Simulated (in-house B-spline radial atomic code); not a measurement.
Successive ionisation energies of fermium; each step leads to the configuration of the next row (after the last: [Kr] 4d10 4f5/2(4)). Dirac energy differences include first-order Breit, QED and recoil terms. NIST's values go from ground level to ground level; the uncertainty of those that are theory runs from under 0.1 % in few-electron ions to several per cent in heavy many-electron ones. Computed with a B-spline radial code for spherical atoms: Dirac-Hartree-Fock, jj configuration that fills j = l - 1/2 first, finite nuclei.

A number in brackets counts the electrons of a j subshell.

| ion | configuration | ionisation energy (eV) | tabulated value (eV) | tabulated kind | computed minus tabulated (eV) | highest orbital | largest mean radius (bohr) |
| --- | --- | --- | --- | --- | --- | --- | --- |
| Fm31+ | [Xe] 4f14 5d3/2(1) | 943.9 | 944 | tabulated theory | -0.1 | 5d3/2 | 0.62841 |
| Fm32+ | [Xe] 4f14 | 1108.4 | 1110 | tabulated theory | -1.6 | 5p3/2 | 0.60276 |
| Fm33+ | [Kr] 4d10 4f14 5s2 5p1/2(2) 5p3/2(3) | 1146.4 | 1150 | tabulated theory | -3.6 | 5p3/2 | 0.59893 |
| Fm34+ | [Kr] 4d10 4f14 5s2 5p1/2(2) 5p3/2(2) | 1184.7 | 1190 | tabulated theory | -5.3 | 5p3/2 | 0.59552 |
| Fm35+ | [Kr] 4d10 4f14 5s2 5p1/2(2) 5p3/2(1) | 1223.3 | 1230 | tabulated theory | -6.7 | 5p3/2 | 0.59216 |
| Fm36+ | [Kr] 4d10 4f14 5s2 5p1/2(2) | ? | ? | tabulated theory | ? | ? | ? |
| Fm37+ | [Kr] 4d10 4f14 5s2 5p1/2(1) | 1429.8 | 1420 | tabulated theory | 9.8 | 5p1/2 | 0.53257 |
| Fm38+ | [Kr] 4d10 4f14 5s2 | 1549.8 | 1550 | tabulated theory | -0.2 | 5s1/2 | 0.52297 |
| Fm39+ | [Kr] 4d10 4f14 5s1 | 1595.5 | 1600 | tabulated theory | -4.5 | 5s1/2 | 0.52014 |
| Fm40+ | [Kr] 4d10 4f14 | ? | ? | tabulated theory | ? | ? | ? |
| Fm41+ | [Kr] 4d10 4f5/2(6) 4f7/2(7) | ? | ? | tabulated theory | ? | ? | ? |
| Fm42+ | [Kr] 4d10 4f5/2(6) 4f7/2(6) | 2058.3 | 1940 | tabulated theory | 118.3 | 4f7/2 | 0.3062 |
| Fm43+ | [Kr] 4d10 4f5/2(6) 4f7/2(5) | 2134.6 | 2030 | tabulated theory | 104.6 | 4f7/2 | 0.30449 |
| Fm44+ | [Kr] 4d10 4f5/2(6) 4f7/2(4) | 2212.0 | 2120 | tabulated theory | 92.0 | 4f7/2 | 0.30278 |
| Fm45+ | [Kr] 4d10 4f5/2(6) 4f7/2(3) | 2290.3 | 2210 | tabulated theory | 80.3 | 4f7/2 | 0.3011 |
| Fm46+ | [Kr] 4d10 4f5/2(6) 4f7/2(2) | 2369.7 | 2300 | tabulated theory | 69.7 | 4f7/2 | 0.29978 |
| Fm47+ | [Kr] 4d10 4f5/2(6) 4f7/2(1) | 2450.1 | 2390 | tabulated theory | 60.1 | 4f7/2 | 0.29845 |
| Fm48+ | [Kr] 4d10 4f5/2(6) | 2563.0 | 2490 | tabulated theory | 73.0 | 4f5/2 | 0.29714 |
| Fm49+ | [Kr] 4d10 4f5/2(5) | 2646.1 | 2590 | tabulated theory | 56.1 | 4f5/2 | 0.29576 |

(1) Fill in the row of Fm36+.

(2) Fill in the row of Fm40+.

(3) Fill in the row of Fm41+.

Answers

(1) ionisation energy (eV): 1385.3; tabulated value (eV): 1370; computed minus tabulated (eV): 15.3; highest orbital: 5p1/2; largest mean radius (bohr): 0.53584.

(2) ionisation energy (eV): 1908.7; tabulated value (eV): 1770; computed minus tabulated (eV): 138.7; highest orbital: 4f7/2; largest mean radius (bohr): 0.30966.

(3) ionisation energy (eV): 1983.0; tabulated value (eV): 1850; computed minus tabulated (eV): 133.0; highest orbital: 4f7/2; largest mean radius (bohr): 0.30793.

Cost: 20 timed runs behind this needed 0.44 to 1.5 s of wall time each (median 0.83 s), on one thread (processor not recorded).
